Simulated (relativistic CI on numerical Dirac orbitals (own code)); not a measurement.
# One change at a time: Sg XCVIII

Base calculation: Dirac-Coulomb-Breit CI, separate exchange-only KLI orbitals for each configuration, a model potential for QED, unscaled Slater integrals.

CI space (outside the closed core 1s2): 2s2.2p5, 2s.2p6, 2s2.2p4.3s, 2s2.2p4.3p, 2s2.2p4.3d, 2p6.3s, 2p6.3p, 2s.2p5.3s, 2p6.3d, 2s.2p5.3p, 2s2.2p4.4s, 2s2.2p4.4p, 2s.2p5.3d, 2s2.2p4.4d, 2s2.2p3.3s2, 2s2.2p4.4f, 2s2.2p3.3s.3p, 2s2.2p4.5s, 2s2.2p3.3s.3d, 2s2.2p4.5p, 2s2.2p3.3p2, 2s2.2p4.5d, 2s2.2p4.5f, 2s2.2p4.5g, 2s2.2p3.3p.3d, 2s.2p4.3s2, 2s2.2p3.3d2, 2s.2p5.4s, 2s.2p5.4p, 2s.2p4.3s.3p, 2s.2p5.4d, 2s.2p5.4f, 2s.2p4.3s.3d, 2s.2p4.3p2, 2s.2p4.3p.3d, 2s.2p5.5s. Levels of other configurations are missing.

Variants: (1) valence Slater integrals scaled by 0.9; (2) configuration mixing switched off. Shifts of the energy above 2s2.2p5 2P°_3/2, in eV, for the lowest level and the first level of each name with at least 55 % of one term (blank where a level changes its place among those of its configuration and J or its character, or is not in the variant):

```
             Level     Base  Δ(1)  Δ(2)
   2s2.2p5 2P°_3/2      0.0   0.0   0.0
   2s2.2p5 2P°_1/2   8126.0  +0.5  -2.2
     2s.2p6 2S_1/2   8985.9  +0.3  -0.6
 2s2.2p4.3s 4P_5/2  16871.9  +1.7  -0.9
 2s2.2p4.3s 2P_3/2  16891.4  -0.1  -1.0
 2s2.2p4.3s 2S_1/2  16987.8  -6.9  +0.5
2s2.2p4.3p 2P°_1/2  17227.2  -4.8  +0.3
2s2.2p4.3p 4D°_7/2  19447.7  +1.7  -1.6
 2s2.2p4.3d 2D_3/2  19789.5  -6.9  +0.2
 2s2.2p4.3d 4F_9/2  20135.8  +2.2  -2.0
 2s2.2p4.3d 2P_1/2  20160.8  +0.5  -2.3
 2s2.2p4.3s 4P_3/2  25043.0  +3.8  -1.6
 2s2.2p4.3s 2D_5/2  25056.0  -0.3  -2.1
 2s2.2p4.3s 2P_1/2  25059.0  +2.0  -2.0
 2s2.2p4.3s 2D_3/2  25070.0  -1.2  -1.7
 2s2.2p4.4s 4P_5/2  25270.2  +1.1  -4.2
 2s2.2p4.4s 2P_3/2  25276.6  +0.5  -4.3
 2s2.2p4.4s 2S_1/2  25382.4  -7.2  -4.2
2s2.2p4.4p 2P°_1/2  25478.8  -6.6  -4.2
 2s.2p5.3s 4P°_5/2  25776.2  +7.3  -1.5
 2s.2p5.3s 2P°_3/2  25828.9  +2.4  -2.3
 2s.2p5.3s 2P°_1/2  25940.5  -7.5  -0.4
```

At this charge energies of transitions that change n are usually good to better than 1 %, and those within a shell (Δn = 0) to a few per cent.

Ionisation energy from the two ground configurations alone: base 34976.2 eV. The NIST ASD value (theoretical) is 35000 eV.

LS names give the leading component of a level, which can be under half, so a name can repeat, a term be missing and a line seem to break the LS rules.

Timing: 3 timed runs behind this needed 1.6 s of wall time each, on one thread (processor not recorded).
